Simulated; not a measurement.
Pu3+, configuration [Rn] 5f(5/2: 4, 7/2: 0) 7p(1/2: 1, 3/2: 0) (not the ground configuration). All-electron calculation, Dirac Kohn-Sham, relativistic LDA (MacDonald-Vosko exchange, VWN5 correlation), spin-unpolarised, spherical densities, finite nucleus; Fermi nuclear charge, rms radius 5.8948 fm. Program: a radial shooting solver on a logarithmic mesh with Libxc functionals.

Spin-orbit splittings of the eigenvalues, e(l+1/2) - e(l-1/2), with zeta = 2 splitting/(2l+1) and mean radii in bohr:

\begin{tabular}{lrrrrr}
shell & occ. & splitting (eV) & zeta (eV) & <r> j=l-1/2 & <r> j=l+1/2 \\ \hline
2p & 6 & 4192 & 2795 & 0.04436 & 0.05480 \\
3p & 6 & 972.7 & 648.4 & 0.1342 & 0.1529 \\
3d & 10 & 196.4 & 78.55 & 0.1316 & 0.1371 \\
4p & 6 & 256.8 & 171.2 & 0.3080 & 0.3449 \\
4d & 10 & 47.23 & 18.89 & 0.3403 & 0.3513 \\
4f & 14 & 12.60 & 3.600 & 0.3380 & 0.3434 \\
5p & 6 & 63.01 & 42.01 & 0.6645 & 0.7434 \\
5d & 10 & 9.496 & 3.798 & 0.8246 & 0.8521 \\
5f & 4 & 1.230 & 0.3514 & 1.225 & 1.253 \\
6p & 6 & 11.23 & 7.490 & 1.529 & 1.737 \\
7p & 1 & 2.170 & 1.447 & 3.503 & 3.862 \\
\end{tabular}

The calculation behind this took 0.21 s (wall time) on one thread (processor not recorded).
